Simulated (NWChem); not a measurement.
Species: C$_{3}$H$_{4}$O$_{3}$; SMILES CC1OC(=O)O1

```xyz
10

C     -0.4964     2.0071     0.0000
C      0.4532     0.8540     0.0000
O      0.2034    -0.1247     1.0098
C     -0.0111    -1.0102     0.0000
O     -0.2840    -2.1549     0.0000
O      0.2034    -0.1247    -1.0098
H     -0.3287     2.6271    -0.8923
H     -1.5341     1.6459     0.0000
H     -0.3287     2.6271     0.8923
H      1.5142     1.1535     0.0000
```
Atoms are numbered in this order, from 1.

All runs: NWChem. Pople sets run with spherical d functions. Coordinates come from a PBE0/def2-SVP optimisation. GIAO values for the isolated, static molecule; σ is the absolute isotropic shielding, δ = σ(reference) − σ with the isolated reference molecule computed at the same levels (13C: tetramethylsilane, 1H: tetramethylsilane, 17O: water).

Estimate the computed values for B3LYP/6-311G**. Quantities: δ C1 (ppm); δ C2 (ppm); δ O3 (ppm); δ C4 (ppm); δ O5 (ppm); δ H7 (rotor mean) (ppm); δ H10 (ppm).


```json
{
  "δ C1 (ppm)": "21.5",
  "δ C2 (ppm)": "96.2",
  "δ O3 (ppm)": "256.4",
  "δ C4 (ppm)": "148.6",
  "δ O5 (ppm)": "315.3",
  "δ H7 (rotor mean) (ppm)": "1.51",
  "δ H10 (ppm)": "5.43"
}
```
